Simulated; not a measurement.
Reactions of `O[SiH2][Si](F)(Cl)Cl`.

Calculated with an electronic-structure code (gas phase, PBE0-D4/def2-TZVP geometries, no zero-point term in ΔE). CCSD(T)/CBS is the MP2 limit (def2-TZVPP, def2-QZVPP) plus CCSD(T) − MP2 in def2-TZVPP, frozen cores. This one scheme is used for every species, atoms too. DFT in def2-TZVPP. No spin–orbit coupling; open shells (•) take unrestricted orbitals. Spin–orbit coupling would lower the free atoms: a little for Cl, F, O, Si. Each species was taken in one conformer, which may not be the lowest.

```csv
reaction,ωB97M-V (kJ/mol),MP2/CBS(def2) (kJ/mol),r2SCAN-D4 (kJ/mol),CCSD(T)/CBS(def2) (kJ/mol)
`O[SiH2][Si](F)(Cl)Cl` → 2 Cl• + F• + 3 H• + O• + 2 Si•,3199,3308,3202,3205
`O[SiH2][Si](F)(Cl)Cl` + `O[SiH]1C=C1` → `O[SiH2]O[SiH]1C=C1` + `F[SiH](Cl)Cl`,-137,-142,-130,-137
`O[SiH2][Si](F)(Cl)Cl` → `O[SiH]` + `F[SiH](Cl)Cl`,163,184,191,172
`O[SiH2][Si](F)(Cl)Cl` → `O[Si](F)(Cl)Cl` + `[SiH2]`,192,217,221,200
`O[SiH2][Si](F)(Cl)Cl` + H₂O → `O[SiH2][Si](O)(Cl)Cl` + H–F,32,28,32,31
```

Largest T1 diagnostic: 0.016, for `O[SiH]`.

Wall-clock times of runs on species here: PBE0-D4/def2-TZVP vibrational analysis (8 runs), 0.8 s to 3.4 min each. They ran on 2 to 4 threads of various AMD EPYC and Arm Neoverse processors (where recorded). Some shared hosts; development build.
